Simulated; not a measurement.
Problem. These are the eigenvalues of the occupied orbitals of an atom or ion with whole-number occupations (eV). Method: scalar-relativistic Kohn-Sham, PBE, spin-polarised, spherical densities, point nucleus; computed with a radial shooting solver on a logarithmic mesh with Libxc functionals.

1s: -158356.0
2s: -31149.28
2p: -24447.50
3s: -8188.851
3p: -6381.122
3d: -5127.360
4s: -2260.089
4p: -1674.199
4d: -1196.284
4f: -725.6641
5s: -565.0360
5p: -375.2438
5d: -208.3246
6s: -116.4965
6p: -71.4758
5f: -56.2501

Which element is it, and in what charge state? The configuration may be excited. Open shells, if any, are filled with parallel spins first.

Solution. Z = 104, rutherfordium, charge +4: Rf4+ in [Rn] 5f14. The list shows which subshells hold electrons but not how many an open one holds; the 1s level, -5819.5 hartree, gives Z - s = 107.9 by -(Z - s)^2/2, which with screening and relativity narrows Z to a few neighbours, and the depths of the outer levels then fix element, charge and occupations together.

Run time: the run behind this took 0.55 s on one thread (processor not recorded).
